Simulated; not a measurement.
Reactions of BH₈NSi₂, SMILES `B[SiH2]N[SiH3]`.

Computed with an electronic-structure code on PBE0-D4/def2-TZVP structures; ΔE is electronic, products minus reactants. CCSD(T)/CBS is the MP2 limit (def2-TZVPP, def2-QZVPP) plus CCSD(T) − MP2 in def2-TZVPP, frozen cores. This one scheme is used for every species. Functionals use def2-TZVPP. One conformer a species, not always the lowest.

```
                                                         reaction  CCSD(T)/CBS(def2) (kJ/mol)
`B[SiH2]N[SiH3]` + `N[SiH](F)F` → `BN[SiH](F)F` + `[SiH3]N[SiH3]`                        -159
              `B[SiH2]N[SiH3]` + `C=N` → `B[SiH2]N=C` + `N[SiH3]`                          21
                 `B[SiH2]N[SiH3]` + HCl → `[SiH3]N[SiH2]Cl` + BH₃                           ?
               `B[SiH2]N[SiH3]` + CH₃OH → `B[SiH2]OC` + `N[SiH3]`                         -32
            `B[SiH2]N[SiH3]` + ethanol → `B[SiH2]OCC` + `N[SiH3]`                           ?
      `B[SiH2]N[SiH3]` + `N=C(F)F` → `FC(F)=N[SiH3]` + `B[SiH2]N`                           6
```

Task: Fill in the missing values. (An estimate is asked.)

Result: Computed: `B[SiH2]N[SiH3]` + HCl → `[SiH3]N[SiH2]Cl` + BH₃: -131.9 kJ/mol; `B[SiH2]N[SiH3]` + ethanol → `B[SiH2]OCC` + `N[SiH3]`: -31.7 kJ/mol.

Largest T1 diagnostic: 0.013, for `B[SiH2]N=C`.

Wall-clock times of runs on species here (2 to 14 atoms): PBE0-D4/def2-TZVPP single point (17 runs), 0.2 to 4.3 s each; PBE0-D4/def2-TZVP vibrational analysis (17 runs), 1.5 s to 3.8 min each. They ran on 2 to 4 threads of various AMD EPYC, Arm Neoverse and Intel Xeon processors (where recorded). Some hosts were shared, so the times are rough. The program was a development build.
